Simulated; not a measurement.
Polarisability of neutral xenon, [Xe], at imaginary frequency. Calculated with a radial shooting solver on a logarithmic mesh with Libxc functionals: non-relativistic Kohn-Sham, LDA (Slater exchange, VWN5 correlation), spin-polarised, spherical densities, point nucleus; relativity is left out, which matters for an element this heavy. Response by self-consistent Sternheimer equations with the Hartree and adiabatic LDA kernel.

w (hartree),alpha1(iw) (bohr^3),alpha2(iw) (bohr^5)
0.00266,28.77,237.3
0.0143,28.75,237.1
0.0360,28.58,236.0
0.0697,28.07,232.6
0.118,26.86,224.3
0.186,24.55,208.2
0.280,20.96,181.9
0.413,16.36,146.3
0.605,11.55,106.3
0.892,7.340,68.41
1.35,4.233,38.39
2.12,2.233,18.41
3.59,1.046,7.285
6.94,0.3787,2.183
17.5,0.08200,0.3776

Static values: alpha1 = 28.78 bohr^3 (4.264 angstrom^3; uncoupled 47.83), alpha2 = 237.3 bohr^5, alpha3 = 3967 bohr^7. C6 = 307.8, C8 = 13270, triple-dipole C9 = 6341 atomic units. One-pole (London) frequency 4 C6 / (3 alpha1^2) = 0.496 hartree, against 0.310 for minus the highest occupied eigenvalue. The dipole shielding factor is 1.000, as the force sum rule N/Z = 1.000 demands. Recommended static value: 27.32 bohr^3 (Schwerdtfeger and Nagle, 2023 table).

Timing: the run behind this took 1.2 s (wall time) on one thread (processor not recorded).
